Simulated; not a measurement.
Results of a calculation; reference values are marked as such.
Species: Cm+. Configuration: [Rn] 5f7 7s2.

Code: a radial shooting solver on a logarithmic mesh with Libxc functionals. Model: Dirac Kohn-Sham, PBE, spin-unpolarised, spherical densities, point nucleus; open shells are shared between the two j in proportion to 2j + 1; speed of light set to 171.295 atomic units (1.25 times the physical value, a model run).

Energy parts (hartree):
total: -30083.2883
kinetic: 34094.4635
electron-nucleus: -75028.4206
Hartree: 11345.5691
exchange-correlation: -494.9002

Orbitals (lengths in bohr, moments of r in powers of bohr; <r^-3> diverges for s and p1/2; r(90%) holds 90 % of the orbital's charge):
orbital  occ.  eigenvalue (hartree)       <r^4>      <r>  r(90%)  <r^-3>  small-component weight
1s1/2       2             -4424.189   1.973e-07  0.01396  0.0255       -                8.48e-02
2s1/2       2             -812.5290  0.00002792  0.05789  0.0905       -                1.97e-02
2p1/2       2             -785.6666  0.00001641  0.04758  0.0791       -                1.98e-02
2p3/2       4             -689.8026  0.00002465  0.05408  0.0877   37620                1.78e-02
3s1/2       2             -208.2290   0.0009452   0.1478   0.217       -                6.86e-03
3p1/2       2             -195.5897   0.0008047   0.1392   0.209       -                6.83e-03
3p3/2       4             -173.4193    0.001081   0.1507   0.225    9161                6.24e-03
3d3/2       4             -152.1575   0.0006788   0.1299   0.201    1653                6.18e-03
3d5/2       6             -147.0799   0.0007437   0.1335   0.206    1381                6.01e-03
4s1/2       2             -54.37824     0.01831   0.3171   0.453       -                2.52e-03
4p1/2       2             -48.54438     0.01855   0.3151   0.455       -                2.45e-03
4p3/2       4             -42.66652     0.02418   0.3374   0.486    2453                2.22e-03
4d3/2       4             -32.79926     0.02465   0.3322   0.491   415.4                2.09e-03
4d5/2       6             -31.56504     0.02666   0.3391   0.500   340.8                2.03e-03
4f5/2       6             -18.30056     0.02606   0.3238   0.498   87.71                1.82e-03
4f7/2       8             -17.95360     0.02707   0.3271   0.503   83.77                1.79e-03
5s1/2       2             -12.43764      0.3103   0.6495   0.915       -                8.39e-04
5p1/2       2             -10.10667      0.3675   0.6732   0.956       -                7.78e-04
5p3/2       4              -8.64667      0.4828   0.7206    1.02   607.9                6.96e-04
5d3/2       4              -4.96447      0.7699   0.7945    1.15   86.98                5.68e-04
5d5/2       6              -4.70974      0.8403   0.8118    1.18   70.63                5.47e-04
5f5/2       3              -0.66638       5.551    1.163    1.85   9.478                2.86e-04
5f7/2       4              -0.63057       6.053    1.184    1.88   8.893                2.77e-04
6s1/2       2              -2.06279       7.603    1.436    2.04       -                1.99e-04
6p1/2       2              -1.38880       12.37    1.602    2.31       -                1.58e-04
6p3/2       4              -1.15475       17.68    1.747    2.52   94.54                1.33e-04
7s1/2       2              -0.36242       338.2    3.691    5.29       -                2.92e-05

The highest occupied level is 7s1/2 at -9.862 eV. The density falls to 0.001 e/bohr^3 at r = 4.95 bohr.

The calculation behind this took 0.24 s of wall time on one thread (processor not recorded).
